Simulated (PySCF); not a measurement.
ECD: `F[C@@H]1[C@@H](Br)[C@@H]1C(Cl)Cl`, C₄H₄BrCl₂F

Geometry (Å), atoms numbered from 1 in this order:
```xyz
12

F    -0.1689    0.5960    1.9967
C    -0.8854    0.4308    0.8581
C    -0.8446   -0.9160    0.2164
Br   -2.4328   -1.6029   -0.5969
C    -0.1334    0.2429   -0.4319
C     1.3667    0.2625   -0.4236
Cl    1.9489    1.9040   -0.7922
Cl    1.9983   -0.8826   -1.6397
H    -1.7961    1.0165    0.8872
H    -0.2574   -1.6961    0.6797
H    -0.5761    0.6688   -1.3246
H     1.7818   -0.0246    0.5449
```

The calculation used TDDFT CAM-B3LYP/def2-SVPD circular dichroism and optical rotation, one conformer, gas phase (PySCF). Geometry: GFN2-xTB.

The molecule is flexible and this is one conformer; a measurement averages over conformers. The calculation is non-relativistic, which matters for the atoms heavier than Zn.

Q: What are the CIP labels of the stereocentres?

A: C2 S, C3 S, C5 S.

Q: List the lowest 8 singlet excitations with oscillator and rotatory strengths.

A: Rotatory strengths R in 10⁻⁴⁰ esu² cm², velocity form and length form (origin at the centre of mass); f in length form.
| state | E (eV) | λ (nm) | f | R (velocity) | R (length) | main |
| --- | --- | --- | --- | --- | --- | --- |
| 1 | 5.83 | 213 | 0.001 | +3.2 | +3.6 | HOMO→LUMO 0.86 |
| 2 | 6.12 | 203 | 0.004 | -1.1 | -1.2 | HOMO−1→LUMO 0.83 |
| 3 | 6.98 | 178 | 0.007 | +9.0 | +8.8 | HOMO−2→LUMO+1 0.40, HOMO−2→LUMO 0.29 |
| 4 | 7.05 | 176 | 0.0009 | +0.6 | +0.4 | HOMO−3→LUMO+1 0.46, HOMO−3→LUMO 0.23 |
| 5 | 7.26 | 171 | 0.007 | +6.8 | +6.5 | HOMO−4→LUMO 0.24, HOMO−4→LUMO+1 0.19 |
| 6 | 7.47 | 166 | 0.023 | +0.5 | +0.4 | HOMO−2→LUMO+2 0.17, HOMO−5→LUMO+1 0.14 |
| 7 | 7.53 | 165 | 0.049 | -8.7 | -7.9 | HOMO−4→LUMO 0.21, HOMO−5→LUMO 0.15 |
| 8 | 7.74 | 160 | 0.016 | +10.5 | +10.3 | HOMO→LUMO+1 0.41, HOMO→LUMO+2 0.16 |

Among the states computed, the strongest CD band (largest |R|) is state 8. The largest dissymmetry factor in size, g = 4R/(D+G), with D and G the electric and magnetic dipole strengths, is +0.013 for state 3 (velocity form, f = 0.007), among bands with |R| over 0.5. The mirror image has the same energies and oscillator strengths and all R with the opposite sign.

The PySCF run behind this (12 atoms in its input) took 2.1 min of wall time on one thread of Arm Neoverse V2, with a peak memory of 1.2 GiB. The host was shared with other jobs, which can slow a run.
